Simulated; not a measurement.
`C=C=CCF` and `C=C=C[SeH]` differ in one atom or group.

PBE0-D4/def2-TZVP geometries, multiplicity 1. Each molecule was computed in one conformer, which needn't be the lowest.

Scalar relativity is left out up to krypton. Spin–orbit coupling is left out; it splits and shifts lone-pair levels of the heavy atoms by tenths of an eV.

| property | `C=C=CCF` |
| --- | --- |
| size of the dipole moment (PBE/def2-TZVPP) / D | 1.78 |
| HOMO energy (B3LYP/def2-TZVPP) / eV | -7.65 |
| size of the dipole moment (B3LYP/def2-TZVPP) / D | 1.92 |
| LUMO energy (PBE0/def2-TZVPP) / eV | -0.04 |
| LUMO energy (PBE/def2-TZVPP) / eV | -1.07 |
| size of the dipole moment (ωB97M-V/def2-TZVPP) / D | 1.93 |

(1) What does the change do to each property? (Best estimate.)

Results:

(1) The program gave:
```
                                          property  `C=C=C[SeH]`  shift
    size of the dipole moment (PBE/def2-TZVPP) / D          0.88  -0.90
               HOMO energy (B3LYP/def2-TZVPP) / eV         -6.25   1.40
  size of the dipole moment (B3LYP/def2-TZVPP) / D          0.91  -1.01
                LUMO energy (PBE0/def2-TZVPP) / eV         -0.54  -0.50
                 LUMO energy (PBE/def2-TZVPP) / eV         -1.49  -0.42
size of the dipole moment (ωB97M-V/def2-TZVPP) / D          0.95  -0.98
```

With PBE0 the HOMO rises by 1.39 eV and the LUMO falls by 0.50 eV, so the gap narrows by about 1.89 eV. PBE moves the HOMO by 1.30 eV and ωB97M-V by 1.49 eV. The zero-point energy changes by -61.5 kJ/mol with -6 modes. Dipoles are sizes alone; their direction can turn.

B3LYP here is the variant with VWN-RPA as its local correlation; programs differ in this.

Positive LUMOs are unbound, so they and the gaps depend on the basis.

Wall times of runs on species here (8 to 10 atoms): PBE0-D4/def2-TZVPP single point (2 runs), 2 to 3.4 s each; B97M-V/def2-TZVPP single point (2 runs), 7 to 13 s each; wB97M-V/def2-TZVPP single point (2 runs), 8 to 14 s each; PBE0-D4/def2-TZVP relaxation (2 runs), 32 to 80 s each; PBE0-D4/def2-TZVP vibrational analysis (2 runs), 1.7 to 2.4 min each. They ran on 2 to 4 threads of Arm Neoverse V1 (where recorded). Some hosts were shared, and the program was a development build.
